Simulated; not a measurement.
Question: The dubnium ion Db7+, configuration [Rn] 5f12. Method: scalar-relativistic Kohn-Sham, PBE, spin-polarised, spherical densities, finite nucleus; open shells are filled with parallel spins first (spin-orbit coupling, left out, can overturn this in heavy ions); Fermi nuclear charge, rms radius 5.96 fm (estimated from 0.836 A^(1/3) + 0.57 fm); computed with a radial shooting solver on a logarithmic mesh with Libxc functionals. Some entries of the table are withheld. Estimate them.

orbital,occ.,eigenvalue (eV),<r> (bohr),r(max) (bohr)
1s down,1,-161728.6,0.01105,0.006214
1s up,1,-161728.6,0.01105,0.006214
2s up,1,-31999.81,0.04635,0.03880
2s down,1,-31999.80,0.04635,0.03880
2p up,3,-25103.47,0.04521,0.03476
2p down,3,-25103.46,0.04520,0.03476
3s up,1,-8485.835,0.1202,0.1112
3s down,1,-8485.425,0.1202,0.1112
3p up,3,-6625.478,0.1279,0.1176
3p down,3,-6625.029,0.1279,0.1176
3d up,5,-5334.877,0.1173,0.09690
3d down,5,-5334.517,0.1173,0.09689
4s up,1,-2399.794,0.2572,0.2463
4s down,1,-2399.534,0.2572,0.2463
4p up,3,-1795.688,0.2835,0.2703
4p down,3,-1795.477,0.2835,0.2703
4d up,5,-1303.767,0.2927,0.2727
4d down,5,-1303.526,0.2926,0.2727
4f up,7,-822.9517,0.2804,0.2315
4f down,7,-822.5618,0.2804,0.2315
5s up,1,-651.0294,0.5150,0.4961
5s down,1,-649.8884,0.5147,0.4959
5p up,3,-453.8882,0.5880,0.5600
5p down,3,-452.4756,0.5877,0.5597
5d up,5,-280.2723,(1),0.6195
5d down,5,-278.7309,(2),0.6191
6s up,1,-176.4809,1.074,1.007
6s down,1,-175.3506,1.076,1.008
6p up,3,-124.5406,1.300,1.202
6p down,3,-123.7715,1.304,1.205
5f up,7,(3),0.8465,(4)
5f down,5,(5),0.8489,(6)

Answer: 
(1) 5d up <r> (bohr): 0.6699
(2) 5d down <r> (bohr): 0.6698
(3) 5f up eigenvalue (eV): -119.6942
(4) 5f up r(max) (bohr): 0.7118
(5) 5f down eigenvalue (eV): -118.2264
(6) 5f down r(max) (bohr): 0.7116

Timing: the calculation behind this took 0.32 s of wall time on one thread (processor not recorded).
